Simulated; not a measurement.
Consider the hydrogenolysis of a C–Cl bond: `BOC(F)Cl` + H₂ → `BOCF` + HCl.

Isolated molecules relaxed with PBE0-D4/def2-TZVP; ΔE leaves out vibrations. CBS: MP2 limit from def2 TZ/QZ plus the TZ coupled-cluster correction, frozen cores. This one scheme is used for every species. DFT in def2-TZVPP. One conformer a species, not always the lowest.

Q: Is it downhill or uphill in electronic energy at CCSD(T)/CBS, and by how much? (Best estimate.)

A: The calculation gave: Downhill: ΔE = -75.7 kJ/mol.

Q: What do these levels give: B97M-V, PBE0-D4, r2SCAN0-D4, BHLYP-D4, revPBE, RPA@PBE/def2-TZVPP, CCSD/def2-SVP, CCSD(T)/def2-SVP, SCS-MP2/def2-TZVPP, CCSD/def2-TZVPP, HF/CBS(def2), CCSD/CBS(def2)? (Best estimate.)

A: The calculation gave: B97M-V -72.8, PBE0-D4 -71.7, r2SCAN0-D4 -72.0, BHLYP-D4 -80.8, revPBE -70.8, RPA@PBE/def2-TZVPP -77.1, CCSD/def2-SVP -86.3, CCSD(T)/def2-SVP -80.8, SCS-MP2/def2-TZVPP -77.7, CCSD/def2-TZVPP -84.0, HF/CBS(def2) -97.4, CCSD/CBS(def2) -82.1 kJ/mol.

Largest T1 diagnostic among the species: 0.013.

In def2-TZVPP, CCSD(T) changes the Hartree–Fock value by +19.6 kJ/mol (the triples alone add +6.4 kJ/mol) and MP2 changes it by +24.0 kJ/mol. From r2SCAN to r2SCAN0 (25 % exact exchange), in def2-TZVPP and without D4, ΔE moves by −7.1 kJ/mol.

Wall times of runs on species here (2 to 8 atoms): CCSD(T)/def2-SVP single point (4 runs), 0.1 to 6 s each; BHLYP-D4/def2-TZVPP single point (4 runs), 0.1 to 4.1 s each; PBE0-D4/def2-TZVP relaxation (4 runs), 0.15 to 54 s each; PBE0-D4/def2-TZVP vibrational analysis (4 runs), 0.15 s to 2.7 min each. They ran on 2 threads of Arm Neoverse V1 (where recorded). Some hosts were shared, and the program was a development build.
